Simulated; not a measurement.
trans-[MnF2(acac)2]- (C10H14F2MnO4⁻), relaxed as a quintet with UKS PBE-D4/def2-SVP, starting from the GFN2-xTB geometry. Force threshold 0.03 eV/Å.

The highest occupied level of the charge -1 quintet lies above zero (up to 0.06 eV). The electron is either unbound and held by the finite basis, or the level is raised by self-interaction error.

Start:

Cartesian coordinates in Å:
```
C -1.590 0.605 2.463
C -2.084 -0.185 3.674
C -0.753 1.695 2.729
C -0.118 2.452 1.735
C 0.867 3.515 2.219
C 1.199 -0.396 -2.723
C 2.526 -0.065 -3.403
C 0.848 -1.750 -2.665
C -0.267 -2.240 -1.973
C -0.409 -3.760 -1.907
F -2.113 1.153 -1.367
F 0.569 -0.290 0.358
Mn -0.783 0.435 -0.509
O -1.969 0.215 1.334
O -0.279 2.340 0.497
O 0.534 0.565 -2.268
O -1.151 -1.557 -1.406
H -2.476 0.485 4.437
H -2.859 -0.879 3.358
H -1.256 -0.750 4.098
H -0.516 1.914 3.761
H 0.401 4.157 2.963
H 1.195 4.111 1.372
H 1.732 3.031 2.669
H 2.609 -0.581 -4.357
H 2.591 1.009 -3.557
H 3.347 -0.380 -2.763
H 1.523 -2.468 -3.110
H -0.346 -4.192 -2.904
H -1.365 -4.012 -1.457
H 0.392 -4.174 -1.297
```

Q: Estimate the energy that the relaxation releases and the steps that it takes.

A: 10.5 kcal/mol, in 19 steps; 2.5 min on 2 threads of AMD EPYC 7R13 on a shared host and a share (18 GiB) of an NVIDIA H100 80GB HBM3. The force fell under the threshold at step 17, but the optimiser went on. No frequencies were taken in this run, so the end may be a saddle point.

Q: Does the start keep its bonding and symmetry?

A: By distances, no bond broke or formed. The bond that changes most is Mn13–O17, from 2.22 to 2.10 Å (atoms count from 1). Point group C2 at the start, C2v at the end, both within 0.05 Å; within 0.015 Å the end is C2.

Q: Predict the relaxed structure.

A: 
```xyz
31

C    -1.554    0.503    2.347
C    -2.070   -0.325    3.516
C    -0.649    1.563    2.609
C    -0.060    2.369    1.602
C     0.947    3.435    2.015
C     1.180   -0.302   -2.587
C     2.498    0.093   -3.242
C     0.864   -1.679   -2.471
C    -0.304   -2.172   -1.835
C    -0.494   -3.679   -1.722
F    -2.175    1.176   -1.398
F     0.566   -0.305    0.363
Mn   -0.817    0.442   -0.525
O    -1.972    0.152    1.200
O    -0.278    2.274    0.355
O     0.467    0.661   -2.169
O    -1.222   -1.463   -1.318
H    -1.842    0.122    4.505
H    -3.165   -0.469    3.413
H    -1.609   -1.335    3.465
H    -0.366    1.754    3.655
H     0.956    3.631    3.106
H     0.737    4.375    1.465
H     1.962    3.102    1.704
H     3.000   -0.749   -3.760
H     2.321    0.921   -3.959
H     3.178    0.490   -2.459
H     1.580   -2.410   -2.875
H     0.203   -4.258   -2.360
H    -1.542   -3.940   -1.977
H    -0.339   -3.977   -0.662
```
Bond lengths: 8 × C–C 1.42 to 1.52 Å; 4 × Mn–O 2.10 Å; 4 × C–O 1.27 Å; 2 × F–Mn 1.77 to 1.81 Å; 14 × C–H 1.10 to 1.11 Å.
